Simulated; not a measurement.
Results of a calculation; reference values are marked as such.
All-electron atom: Cm IV in [Rn] 5f7 (the NIST ground configuration). Level of theory: Dirac Kohn-Sham, PBE, spin-unpolarised, spherical densities, point nucleus; open shells are shared between the two j in proportion to 2j + 1; speed of light set to 116.481 atomic units (0.85 times the physical value, a model run) (a radial shooting solver on a logarithmic mesh with Libxc functionals).

Normalised radial functions P(r) = r R(r) (large component), r in bohr:

```
   r/bohr * 5d5/2, o 6s1/2, + 7s1/2 (the largest magnitude, 1.29, reaches the edge; | marks zero, & curves that meet)
 0.002876                             *+ o
 0.004575                             *+ o
 0.007276                             *+o
  0.01157                             &
   0.0184                          o +|*
  0.02927                        o  + |  *
  0.04655                           o+|      *
  0.07404                             | +  o     *
   0.1177                             | + o  *
   0.1873                     &    +  |
   0.2978               *            o+
   0.4737                             |    +    *  o
   0.7534                     o   +   |                          *
    1.198      o                +     |             *
    1.906                   o         | *       +
    3.031                            o*             +
     4.82                             &    +
    7.666                             &
```

5d5/2: eigenvalue -135.38 eV, 2 radial nodes at r = 0.150, 0.406 bohr, <r> = 0.826 bohr, 90 % of the charge inside 1.20 bohr. 6s1/2: eigenvalue -92.987 eV, 5 radial nodes at r = 0.0116, 0.0521, 0.138, 0.308, 0.664 bohr, <r> = 1.23 bohr, 90 % of the charge inside 1.75 bohr. 7s1/2 (empty): eigenvalue -25.588 eV, 6 radial nodes at r = 0.0116, 0.0520, 0.138, 0.305, 0.644, 1.45 bohr, <r> = 2.87 bohr, 90 % of the charge inside 4.05 bohr.

The calculation behind this needed 0.24 s of wall time on one thread of Arm Neoverse V2. The host was shared with other jobs, which can slow a run.
